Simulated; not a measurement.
`C=[C]([AlH2])SC` → `[CH2]` (triplet) + `C=[C]([AlH2])S` at 700 K and 1 bar (formal loss of a carbene).

Computed with an electronic-structure code on PBE0-D4/def2-TZVP structures; ΔE is electronic, products minus reactants. CCSD(T)/CBS is the MP2 limit (def2-TZVPP, def2-QZVPP) plus CCSD(T) − MP2 in def2-TZVPP, frozen cores. This one scheme is used for every species. Triplets are unrestricted, without spin–orbit coupling. One conformer a species, not always the lowest.

```csv
species,CCSD(T)/CBS energy (Eh),H − E (kJ/mol),S (J/(mol·K))
`C=[C]([AlH2])SC`,-758.12003,309.3,503.6
`[CH2]` (triplet),-39.09499,70.4,226.8
`C=[C]([AlH2])S`,-718.86204,214.7,435.4
```

H − E and S are ideal-gas, rigid-rotor, harmonic terms from PBE0-D4/def2-TZVP, for one conformer and one mirror image of each species, with the whole ground term of open shells counted as degenerate. 1 Eh = 2625.50 kJ/mol, R = 8.31446 J/(mol·K).

By hand: ΔE, ΔH, ΔS and ΔG.

ΔE = (-39.09499) + (-718.86204) − (-758.12003) = 0.16300 Eh = 428.0 kJ/mol. Δ(H − E) = 70.4 + 214.7 − 309.3 = -24.2, so ΔH = 403.8 kJ/mol. ΔS = 226.8 + 435.4 − 503.6 = 158.6 J/(mol·K). ΔG = 403.8 − 700 × (158.6)/1000 = 292.8 kJ/mol.

By hand: the equilibrium constant, and the temperature at which ΔG would vanish if ΔH and ΔS stayed fixed.

log₁₀ K = −ΔG/(RT ln 10) = -21.8. ΔG = 0 at ΔH/ΔS = 2546 K, far beyond where these terms or the molecules hold.

The number of gas molecules changes by +1, which sets the sign of ΔS. A doubt of 5 kJ/mol in ΔE shifts log₁₀ K by 0.4 here. Other conformers and mirror images would add mixing entropy, several J/(mol·K) or more a flexible species. Modes under 60 cm⁻¹, often nearly free rotors, make the harmonic entropy too high. A triplet takes part, so the spin changes. These are equilibria of isolated gas molecules and say nothing of rates. Largest T1 diagnostic: 0.012 (customary marks: 0.02 for closed shells, 0.045 for open ones).

Wall times of runs on species here (3 to 12 atoms): PBE0-D4/def2-TZVPP single point (3 runs), 0.5 to 3.9 s each; PBE0-D4/def2-TZVP relaxation (3 runs), 2.4 to 60 s each; MP2/def2-QZVPP single point (2 runs), 20 to 31 s each; PBE0-D4/def2-TZVP vibrational analysis (3 runs), 1.9 s to 3.4 min each. They ran on 2 to 4 threads of various AMD EPYC and Arm Neoverse processors (where recorded). Some hosts were shared, so the times are rough. The program was a development build.
